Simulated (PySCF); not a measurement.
Precursor series Nb Cl-CH3. All species are isolated molecules in the gas phase. One relaxed conformer stands for each flexible species; it need not be the lowest.

Computed with B3LYP-D3(BJ)/def2-TZVP // BP86-D3(BJ)/def2-SVP run with PySCF 2.14.0. B3LYP has the VWN-RPA correlation part, as in Gaussian. 

```tsv
species	coordination number	HOMO–LUMO gap (eV)
0 of 5 Cl replaced by CH3 ([Nb(Cl)5])	…	4.31
1 of 5 Cl replaced by CH3 ([Nb(Cl)4(CH3)])	5	4.51
2 of 5 Cl replaced by CH3	5	…
3 of 5 Cl replaced by CH3	5	4.59
4 of 5 Cl replaced by CH3 ([Nb(Cl)(CH3)4])	5	4.71
```

### Question
Fill in the missing entries.

### Answer

- 0 of 5 Cl replaced by CH3 ([Nb(Cl)5]), coordination number: 5
- 2 of 5 Cl replaced by CH3, HOMO–LUMO gap (eV): 4.23
